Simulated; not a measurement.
All-electron atom: Rf II in [Rn] 5f14 6d1 7s2. All-electron calculation, Dirac Kohn-Sham, PBE, spin-unpolarised, spherical densities, point nucleus; open shells are shared between the two j in proportion to 2j + 1. Program: a radial shooting solver on a logarithmic mesh with Libxc functionals.

Normalised radial functions P(r) = r R(r) (large component), r in bohr:

r	6p1/2	7s1/2
0.0009338	0.0236	0.0347
0.001296	0.0305	0.0407
0.001785	0.0396	0.0465
0.002478	0.0522	0.0516
0.00344	0.0694	0.0543
0.004775	0.0924	0.0526
0.006629	0.1221	0.0434
0.009203	0.1574	0.0241
0.01277	0.1923	-0.0064
0.01759	0.2122	-0.0429
0.02442	0.1924	-0.0734
0.0339	0.1010	-0.0732
0.04706	-0.0691	-0.0218
0.06533	-0.2475	0.0651
0.09069	-0.2659	0.1093
0.1259	0.0025	0.0253
0.1734	0.3488	-0.1215
0.2407	0.2903	-0.1125
0.3341	-0.2790	0.1117
0.4638	-0.5649	0.1960
0.6439	0.0398	-0.0832
0.8938	0.8661	-0.3256
1.241	1.0342	-0.1229
1.709	0.6465	0.3385
2.372	0.2314	0.6500
3.293	0.0452	0.5967
4.571	0.0040	0.3204
6.345	0.0001	0.0968
8.809	0.0000	0.0138
12.23	0.0000	0.0007

6p1/2: eigenvalue -57.820 eV, 4 radial nodes at r = 0.0418, 0.126, 0.289, 0.635 bohr, <r> = 1.26 bohr, 90 % of the charge inside 1.81 bohr. 7s1/2: eigenvalue -12.505 eV, 6 radial nodes at r = 0.0120, 0.0514, 0.133, 0.288, 0.597, 1.36 bohr, <r> = 3.03 bohr, 90 % of the charge inside 4.38 bohr.

Timing: the run behind this took 0.36 s on one thread (processor not recorded).
